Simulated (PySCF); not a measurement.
Choosing a molecule for a target property.

Each SMILES stands for a single optimised conformer of the isolated species, non-relativistic unless stated; the electronic structure was computed with PySCF and density fitting.

The conformers computed, where there is a choice (atom-mapped SMILES and torsion angles):
- `[CH3:1][BH:2][PH2:3]`: H–P3–B2–C1 -143°, H–P3–B2–C1 -40°
- `[CH3:1][CH2:2][CH2:3][CH2:4][SH:5]`: C1–C2–C3–C4 180°, C2–C3–C4–S5 -177°, H–S5–C4–C3 -64°

The conformers of `CC(C)[C@@H]1CN[SiH2]C1` and `Cl[C@]12C[C@@H]3[C@H](C1)[C@@H]3C2` aren't listed.

Question: Wanted: lowest singlet excitation between 5.2 eV and 7 eV (TDDFT PBE0/def2-SVPD) and static isotropic polarisability below 100 au (PBE0/def2-SVPD), at PBE0-D3(BJ)/def2-SVP geometries. Which candidate meets both?
A. `Cl[C@]12C[C@@H]3[C@H](C1)[C@@H]3C2` (C7H9Cl)
B. `CBP` (CH6BP)
C. `C(CC)CS` (C4H10S)
D. `CC(C)[C@@H]1CN[SiH2]C1` (C6H15NSi)

Answer: C. Computed values:
```csv
species,lowest singlet excitation,static isotropic polarisability
CBP (CH6BP),4.97 eV,57.6 au
C(CC)CS (C4H10S),5.47 eV,73.6 au
CC(C)[C@@H]1CN[SiH2]C1 (C6H15NSi),5.72 eV,105.4 au
Cl[C@]12C[C@@H]3[C@H](C1)[C@@H]3C2 (C7H9Cl),7.35 eV,85.4 au
```

Time and hardware: 4 timed runs behind this (TDDFT PBE0/def2-SVPD; inputs of 9 to 23 atoms) needed 14 s to 5.5 min of wall time each, on one thread of AMD EPYC or Arm Neoverse V1 (where recorded). Some hosts were shared with other jobs.
